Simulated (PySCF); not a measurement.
C2H7AlS. Atoms are numbered in the order given.

```xyz
11

Al    -0.3317     0.2497    -0.0689
C     -2.1051    -0.5489    -0.2662
H     -2.0956    -1.6470    -0.1786
H     -2.5435    -0.2925    -1.2471
H     -2.7991    -0.1557     0.4978
C      0.0502     2.1690    -0.1690
H      0.7573     2.3923    -0.9871
H      0.5218     2.5319     0.7610
H     -0.8581     2.7700    -0.3397
S      1.3354    -1.1484     0.2904
H      2.2908    -0.1912     0.3543
```

Geometry optimised at B3LYP-D3(BJ)/def2-SVP. A frequency run showed that this geometry is not a minimum. Other conformers were not sampled.

Level of theory: PySCF with PBE/def2-TZVP.

ESP charges are fitted to the potential on shells at 1.4 to 2.0 van der Waals radii. Atomic charges (e):

```csv
atom,meta-Löwdin,Löwdin,IAO,ESP fit
Al1,0.74,-0.09,0.92,0.74
C2,-0.65,-0.50,-0.81,-0.61
H3,0.13,0.14,0.16,0.15
H4,0.13,0.14,0.16,0.12
H5,0.13,0.14,0.16,0.12
C6,-0.66,-0.50,-0.81,-0.70
H7,0.13,0.14,0.16,0.14
H8,0.13,0.14,0.16,0.14
H9,0.13,0.14,0.16,0.16
S10,-0.35,0.18,-0.37,-0.45
H11,0.11,0.07,0.11,0.17
```
